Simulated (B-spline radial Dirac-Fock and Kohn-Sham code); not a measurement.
**Characteristic X-ray lines: Mt⁶⁷⁺**

System: Mt⁶⁷⁺, [Kr] 4d6 (predicted ground configuration).

Calculated with a B-spline atomic structure program, using Dirac-Fock ΔSCF + Breit + QED. A line energy is the difference of two single-hole energies; the list is a selection of electric-dipole transitions between resolved j subshells. Electron correlation is not included.

| line | energy (eV) | wavelength (Å) |
| --- | --- | --- |
| Kβ2' | 176162.4 | 0.070381 |
| Kβ2'' | 175400.1 | 0.070686 |
| Kβ1 | 170628.0 | 0.072663 |
| Kβ3 | 168347.1 | 0.073648 |
| Kα1 | 151795.8 | 0.081678 |
| Kα2 | 142611.4 | 0.086938 |
| Lγ3 | 34611.6 | 0.35822 |
| Lγ2 | 33849.4 | 0.36628 |
| Lγ5 | 32558.5 | 0.38080 |
| Lβ3 | 29077.2 | 0.42640 |
| Lβ1 | 28730.3 | 0.43154 |
| Lβ4 | 26796.4 | 0.46269 |
| Lη | 25253.0 | 0.49097 |
| Lβ6 | 23374.1 | 0.53043 |
| Lα1 | 19949.0 | 0.62151 |
| Lα2 | 19545.9 | 0.63432 |
| Lℓ | 16068.6 | 0.77159 |
| Mζ1 | 4417.6 | 2.8066 |
| Mζ2 | 4058.4 | 3.0550 |
